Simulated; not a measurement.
Relaxation of Au(CO)(SiH3) (CH₃AuOSi) with RKS PBE-D4/def2-SVP.

```sh
$ dft run in.yaml --threads 4 --pin off --events-out ev --progress --plain --max-ram 3916MiB
```

```yaml
crystal:
  periodic: [false, false, false]
  atoms:
    - {symbol: Au, position_ang: [0.046550, 0.668370, 0.876370]}
    - {symbol: C, position_ang: [-0.184440, 0.342740, 2.901700]}
    - {symbol: O, position_ang: [-0.408990, -0.654240, 3.421120]}
    - {symbol: Si, position_ang: [0.122010, 0.027320, -1.381130]}
    - {symbol: H, position_ang: [1.443870, 0.221060, -1.990530]}
    - {symbol: H, position_ang: [-0.813520, 0.781390, -2.225180]}
    - {symbol: H, position_ang: [-0.205480, -1.386630, -1.602360]}
basis:
  gaussian: {orbitals: def2-SVP}
hamiltonian: {xc: pbe, dispersion: d4}
scf: {omitted_lower_state_checks: [starts]}
output: {orbitals: {seedname: orbitals}}
relax: {f_tol: 0.02, max_steps: 100}
```

Hardware: 4 threads of Intel Xeon Platinum 8488C on a shared host. Wall time 14 s.

Positions (Å) and forces (eV/Å) at steps 1, 2, 3, 4, 5, 6, 7, 8, 9, 10, 11, 12, 13, 14, 15, 16, 17 of 17:

```xyz
7
step=1 energy=-14693.1397 eV
Au    0.047    0.668    0.876    0.059    0.438    0.224
C    -0.184    0.343    2.902    0.063   -0.063   -0.868
O    -0.409   -0.654    3.421   -0.144   -0.331    0.980
Si    0.122    0.027   -1.381    0.009    0.060    0.043
H     1.444    0.221   -1.991    0.742    0.157   -0.171
H    -0.814    0.781   -2.225   -0.537    0.473   -0.307
H    -0.205   -1.387   -1.602   -0.193   -0.734    0.099
7
step=2 energy=-14693.2949 eV
Au    0.042    0.628    0.842   -0.012    0.086    0.350
C    -0.192    0.288    2.873   -0.431   -1.972    0.818
O    -0.417   -0.616    3.586    0.436    1.881   -1.085
Si    0.130    0.031   -1.458   -0.007    0.065    0.198
H     1.506    0.254   -2.009    0.108   -0.001   -0.092
H    -0.851    0.838   -2.255   -0.076    0.045   -0.111
H    -0.218   -1.423   -1.579   -0.018   -0.104   -0.077
7
step=3 energy=-14693.3505 eV
Au    0.033    0.584    0.853   -0.033   -0.048    0.247
C    -0.201    0.243    2.871   -0.314   -1.345    0.900
O    -0.414   -0.560    3.690    0.341    1.360   -1.156
Si    0.132    0.041   -1.470    0.002    0.034    0.058
H     1.514    0.262   -2.038   -0.036   -0.009   -0.003
H    -0.850    0.849   -2.283    0.027   -0.024    0.007
H    -0.214   -1.420   -1.623    0.013    0.031   -0.052
7
step=4 energy=-14693.3901 eV
Au   -0.002    0.426    0.874    0.003    0.104    0.086
C    -0.210    0.220    2.895   -0.210   -0.914    0.787
O    -0.397   -0.428    3.839    0.217    0.840   -0.967
Si    0.133    0.036   -1.489   -0.034   -0.192   -0.049
H     1.516    0.283   -2.044   -0.033    0.044    0.048
H    -0.842    0.874   -2.283    0.038    0.028    0.061
H    -0.199   -1.411   -1.793    0.019    0.090    0.034
7
step=5 energy=-14693.3950 eV
Au    0.004    0.456    0.876   -0.044   -0.218   -0.025
C    -0.207    0.211    2.877   -0.116   -0.405    0.578
O    -0.394   -0.410    3.834    0.132    0.466   -0.629
Si    0.125    0.005   -1.480    0.020    0.089   -0.041
H     1.511    0.287   -2.009   -0.015    0.012   -0.011
H    -0.842    0.877   -2.246    0.021    0.003   -0.007
H    -0.197   -1.426   -1.853    0.000    0.054    0.135
7
step=6 energy=-14693.4103 eV
Au   -0.009    0.381    0.867    0.024    0.006   -0.006
C    -0.205    0.190    2.868   -0.144   -0.389    0.565
O    -0.394   -0.365    3.861    0.123    0.369   -0.526
Si    0.128    0.013   -1.495   -0.011    0.008   -0.010
H     1.513    0.309   -2.020   -0.013   -0.028   -0.005
H    -0.834    0.897   -2.252    0.002   -0.033   -0.004
H    -0.199   -1.425   -1.830    0.019    0.067   -0.014
7
step=7 energy=-14693.4123 eV
Au   -0.011    0.285    0.868   -0.199   -0.190   -0.009
C    -0.253    0.113    2.871    0.189    0.173    0.010
O    -0.362   -0.236    3.957   -0.072   -0.062   -0.024
Si    0.132    0.011   -1.512    0.093    0.077    0.080
H     1.516    0.320   -2.027   -0.001    0.002   -0.045
H    -0.835    0.913   -2.239   -0.004    0.012   -0.020
H    -0.188   -1.405   -1.919   -0.005   -0.012    0.008
7
step=8 energy=-14693.3162 eV rejected
Au    0.040    0.358    0.876    0.245   -0.018    0.062
C    -0.117    0.183    2.886   -1.533   -1.752    3.126
O    -0.498   -0.339    3.882    1.375    1.745   -3.212
Si    0.125    0.011   -1.497   -0.131   -0.007   -0.064
H     1.500    0.318   -2.037    0.010    0.008    0.020
H    -0.857    0.885   -2.241    0.020    0.000    0.023
H    -0.193   -1.417   -1.870    0.014    0.025    0.045
7
step=9 energy=-14693.4081 eV rejected
Au   -0.035    0.236    0.872    0.214    0.198    0.050
C    -0.181    0.167    2.896   -0.239   -0.276    0.042
O    -0.409   -0.248    3.941    0.118    0.155   -0.094
Si    0.131    0.006   -1.508   -0.116   -0.120   -0.055
H     1.511    0.330   -2.026    0.011    0.009    0.052
H    -0.834    0.915   -2.231    0.001    0.001    0.014
H    -0.183   -1.406   -1.944    0.010    0.032   -0.008
7
step=10 energy=-14693.4217 eV
Au   -0.019    0.263    0.869    0.006   -0.010    0.022
C    -0.216    0.137    2.880   -0.021   -0.038    0.056
O    -0.388   -0.243    3.949    0.019    0.043   -0.082
Si    0.131    0.009   -1.510   -0.010   -0.004    0.018
H     1.514    0.325   -2.026    0.003    0.003   -0.001
H    -0.835    0.914   -2.235    0.000    0.003   -0.005
H    -0.186   -1.406   -1.927    0.002    0.004   -0.007
7
step=11 energy=-14693.4222 eV
Au   -0.025    0.244    0.870    0.000    0.003    0.012
C    -0.221    0.129    2.882   -0.006   -0.030    0.031
O    -0.381   -0.224    3.961    0.010    0.031   -0.060
Si    0.132    0.009   -1.513   -0.009   -0.012    0.028
H     1.515    0.329   -2.027    0.002    0.002    0.003
H    -0.833    0.917   -2.235    0.000    0.003    0.000
H    -0.185   -1.404   -1.938    0.003    0.002   -0.013
7
step=12 energy=-14693.4220 eV rejected
Au   -0.031    0.219    0.868   -0.011   -0.076    0.035
C    -0.222    0.106    2.878    0.016    0.092   -0.066
O    -0.375   -0.185    3.975   -0.013   -0.047    0.077
Si    0.128    0.003   -1.510    0.013    0.040   -0.041
H     1.510    0.334   -2.016    0.024    0.003   -0.003
H    -0.829    0.923   -2.228   -0.018    0.003   -0.008
H    -0.180   -1.401   -1.967   -0.011   -0.015    0.006
7
step=13 energy=-14693.4227 eV
Au   -0.029    0.227    0.869    0.000   -0.010    0.015
C    -0.220    0.121    2.881   -0.004   -0.002    0.006
O    -0.378   -0.205    3.969    0.005    0.010   -0.022
Si    0.130    0.007   -1.513   -0.004   -0.003    0.008
H     1.514    0.331   -2.019    0.005    0.003   -0.001
H    -0.832    0.920   -2.233   -0.002    0.004    0.000
H    -0.183   -1.402   -1.955    0.000   -0.002   -0.006
7
step=14 energy=-14693.4229 eV
Au   -0.041    0.194    0.868   -0.001   -0.021    0.017
C    -0.224    0.106    2.880   -0.026   -0.028    0.182
O    -0.367   -0.168    3.986    0.025    0.041   -0.188
Si    0.128    0.002   -1.515    0.003    0.008   -0.009
H     1.514    0.338   -2.008    0.005    0.000   -0.002
H    -0.829    0.928   -2.226   -0.004   -0.002   -0.002
H    -0.180   -1.399   -1.985   -0.002    0.003    0.002
7
step=15 energy=-14693.4230 eV
Au   -0.044    0.186    0.869    0.003   -0.014   -0.010
C    -0.225    0.103    2.878   -0.018   -0.008    0.115
O    -0.365   -0.161    3.985    0.013    0.017   -0.092
Si    0.128    0.001   -1.516    0.002    0.007    0.007
H     1.515    0.339   -2.005    0.004   -0.001   -0.008
H    -0.829    0.930   -2.224   -0.003   -0.003   -0.007
H    -0.179   -1.399   -1.988   -0.002    0.003   -0.006
7
step=16 energy=-14693.4224 eV rejected
Au   -0.046    0.168    0.869   -0.016    0.075    0.000
C    -0.231    0.114    2.882    0.010   -0.084    0.028
O    -0.359   -0.157    3.989   -0.002    0.039   -0.025
Si    0.128   -0.001   -1.516    0.010   -0.039   -0.002
H     1.515    0.341   -2.003    0.001    0.000   -0.001
H    -0.829    0.932   -2.220   -0.003    0.000    0.007
H    -0.178   -1.397   -2.001    0.000    0.008   -0.006
7
step=17 energy=-14693.4232 eV
Au   -0.045    0.177    0.869    0.000   -0.002    0.004
C    -0.227    0.102    2.881   -0.003   -0.003    0.018
O    -0.363   -0.153    3.990    0.003    0.004   -0.017
Si    0.128    0.000   -1.516    0.000    0.002    0.004
H     1.516    0.340   -2.006    0.000    0.000   -0.003
H    -0.830    0.930   -2.222    0.000   -0.001   -0.002
H    -0.179   -1.397   -1.996    0.000    0.000   -0.003
```

In the def2 sets Au takes a core potential; there is no spin–orbit coupling.
